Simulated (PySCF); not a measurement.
Compound: Ga(NH3)Et3, C6H18GaN.
Geometry (PBE0-D3(BJ)/def2-SVP, Å), atoms numbered from 1 in this order:
```
atom  x, y, z in Å
Ga1    0.003   -0.003   -0.413
N2    -0.029    0.007    1.770
H3     0.156   -0.924    2.141
H4    -0.936    0.308    2.125
H5     0.677    0.638    2.148
C6     1.989   -0.031   -0.668
C7     2.699   -1.227   -0.040
H8     2.421    0.913   -0.287
H9     2.186   -0.013   -1.755
H10    3.791   -1.222   -0.204
H11    2.553   -1.272    1.055
H12    2.320   -2.182   -0.441
C13   -0.962    1.725   -0.719
C14   -0.298    2.948   -0.093
H15   -2.003    1.630   -0.359
H16   -1.052    1.872   -1.810
H17   -0.849    3.887   -0.280
H18   -0.206    2.859    1.005
H19    0.725    3.097   -0.477
C20   -1.012   -1.704   -0.704
C21   -2.416   -1.719   -0.104
H22   -0.423   -2.557   -0.320
H23   -1.075   -1.872   -1.794
H24   -2.960   -2.662   -0.291
H25   -2.402   -1.585    0.993
H26   -3.039   -0.904   -0.508
```

The closed-shell ground state was solved at several levels (PySCF, density fitting, gas phase). The calculation is non-relativistic and has no spin–orbit coupling, an omission that weighs most on gallium.

```csv
level,basis functions,total energy (Eh),HOMO (eV),LUMO (eV),gap (eV),dipole (D)
PBE0/def2-SVPD,322,-2218.0481,-6.30,-0.38,5.92,3.80
B3LYP/pcSseg-1 (pcSseg-2 on Ga),272,-2219.1757,-6.06,-0.23,5.83,3.96
PBE0/pcSseg-1 (pcSseg-2 on Ga),272,-2218.4864,-6.28,0.11,6.39,3.97
PBE/pcSseg-1 (pcSseg-2 on Ga),272,-2218.4000,-5.07,-0.76,4.31,3.93
```

What might PBE/pcJ-1 (pcSseg-1 on Ga) (410 basis functions) give for the same quantities?

Total energy -2218.2224 Eh, HOMO -5.10 eV, LUMO -0.77 eV, gap 4.33 eV, dipole 3.93 D.

Over all these levels, which gives the widest orbital gap and which the narrowest?

PBE0/pcSseg-1 (pcSseg-2 on Ga) (global hybrid, 25 % exact exchange) has the widest, 6.39 eV, and PBE/pcSseg-1 (pcSseg-2 on Ga) (GGA) the narrowest, 4.31 eV. The two share the basis. From the narrowest to the widest the HOMO moves by -1.21 eV and the LUMO by +0.87 eV.

In the pcSseg-1 (pcSseg-2 on Ga) basis, how does the gap go with the fixed share of exact exchange?

PBE (0 %) 4.31 eV; B3LYP (20 %) 5.83 eV; PBE0 (25 %) 6.39 eV. Each rise in the share widens the gap here.

How far do the dipole and the HOMO energy spread over the levels?

The dipole runs from 3.80 to 3.97 D (mean 3.92 D) and the HOMO from -6.30 to -5.07 eV.

One conformer stands for the species.

Wall-clock times with 26 atoms in the input: B3LYP/pcSseg-1 Ga:pcSseg-2 NMR shielding, 49 s; PBE/pcSseg-1 Ga:pcSseg-2 NMR shielding, 76 s; PBE0/pcSseg-1 Ga:pcSseg-2 NMR shielding, 1.7 min; PBE/pcJ-1 Ga:pcSseg-1 indirect spin-spin coupling, 1.7 min; TDDFT PBE0/def2-SVPD, 2 min. They ran on 2 threads of Intel Xeon Platinum 8259CL. The times give a sense of scale, and aren't a controlled comparison. The hosts were shared with other jobs.
